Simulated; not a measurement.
All-electron atom: Rn XVI in [Xe] 4f14 5d3 (the NIST ground configuration). Method: scalar-relativistic Kohn-Sham, PBE, spin-polarised, spherical densities, finite nucleus; open shells are filled with parallel spins first (spin-orbit coupling, left out, can overturn this in heavy ions); Fermi nuclear charge, rms radius 5.6915 fm; computed with a radial shooting solver on a logarithmic mesh with Libxc functionals.

Unscreened Slater integrals over Kohn-Sham orbitals (eV). They are taken over the spin-up orbitals. Empty in this configuration: 6s.

\begin{tabular}{lr}
integral & value \\ \hline
F0(5d,5d) & 26.275 \\
F2(5d,5d) & 14.121 \\
F4(5d,5d) & 9.7222 \\
F0(5d,5p) & 27.806 \\
F2(5d,5p) & 14.763 \\
G1(5d,5p) & 18.417 \\
G3(5d,5p) & 11.718 \\
F0(5d,5s) & 28.840 \\
G2(5d,5s) & 13.207 \\
F0(5d,4f) & 32.874 \\
F2(5d,4f) & 9.4007 \\
F4(5d,4f) & 4.6833 \\
G1(5d,4f) & 2.8449 \\
G3(5d,4f) & 2.9546 \\
G5(5d,4f) & 2.4571 \\
F0(5d,6s) & 20.385 \\
G2(5d,6s) & 3.6115 \\
F0(5p,5p) & 29.757 \\
F2(5p,5p) & 16.186 \\
F0(5p,5s) & 31.131 \\
G1(5p,5s) & 20.952 \\
F0(5p,4f) & 36.381 \\
F2(5p,4f) & 11.695 \\
G2(5p,4f) & 3.8694 \\
G4(5p,4f) & 3.4933 \\
F0(5p,6s) & 20.976 \\
G1(5p,6s) & 2.1810 \\
F0(5s,5s) & 32.815 \\
F0(5s,4f) & 39.395 \\
G3(5s,4f) & 4.8400 \\
F0(5s,6s) & 21.392 \\
G0(5s,6s) & 1.4115 \\
F0(4f,4f) & 61.503 \\
F2(4f,4f) & 31.403 \\
F4(4f,4f) & 20.198 \\
F6(4f,4f) & 14.682 \\
F0(4f,6s) & 23.303 \\
G3(4f,6s) & 1.1205 \\
F0(6s,6s) & 17.817 \\
\end{tabular}

Derived for the open shells (J is the average intra-shell exchange parameter used in DFT+U). 5d: Racah B = F2/49 - 5 F4/441 = 0.1780 eV, C = 35 F4/441 = 0.7716 eV, C/B = 4.34, F4/F2 = 0.688, J = (F2 + F4)/14 = 1.703 eV.

Run time: the run behind this needed 0.26 s of wall time on one thread (processor not recorded).
